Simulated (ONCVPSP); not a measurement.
**LDA (Perdew-Wang 92) ONCV dataset for C, non-relativistic all-electron reference.**

```
Element                 : C (Z = 6)
Generator               : ONCVPSP 4.0.1
Type                    : optimised norm-conserving Vanderbilt (ONCV)
Functional              : LDA (Perdew-Wang 92)
Relativity              : non-relativistic
Frozen core             : [He]
Valence charge          : 4
Reference configuration : 2s2 (charge +2)
Partial waves           : 2s: rc 1.15 bohr, ncon 3, nbas 6, qcut 7.3 1/bohr, 2 projectors, debl 2.4 Ha; p scattering state at 0.06 Ha: rc 1.25 bohr, ncon 4, nbas 8, qcut 5.5 1/bohr, 2 projectors, debl 3 Ha; d scattering state at 0.15 Ha: rc 0.90 bohr, ncon 4, nbas 9, qcut 10.8 1/bohr, 3 projectors, debl 1.1 Ha
Local potential         : polynomial inside 0.60 bohr (lpopt 5, dvloc0 0 Ha)
Core correction         : Teter function, fcfact 4.5, rcfact 1.25
```

In the p channel the program set the typed energies aside and used 0.050, 3.050 Ha.

All-electron outer shells of the reference configuration (LDA (PZ), non-relativistic, ld1.x):

| shell | level (eV) | outermost node (bohr) | outermost maximum (bohr) |
| --- | --- | --- | --- |
| 1s | -305.85 | – | 0.18 |
| 2s | -40.15 | 0.38 | 1.13 |

(1) Estimate the cutoffs (Ha) at which the residual kinetic energy of the hardest occupied pseudo-wave falls to 1 and 0.1 mHa per electron.

(2) What does a ghost test show?

(3) Tests: 2s2 2p2; 2s2 2p1; 2s1; 2s1 2p2. Which has the largest error in its energy relative to the reference configuration, and how large is it?

Results:

(1) 20 Ha and 26 Ha. The cutoffs count occupied waves only; projector 1 of the p channel, the hardest unoccupied one, needs 83 Ha at the loose tolerance.

(2) Ghosts flagged at negative energy: d at -406.3 eV; no localised positive-energy state flagged. A true bound ghost makes a file unfit for plane-wave use.

(3) 2s1 2p2, with +288 meV (all-electron minus pseudo) on -15.79 eV.

Time and hardware: the ONCVPSP run behind this took 6.6 s of wall time on one thread (processor not recorded).
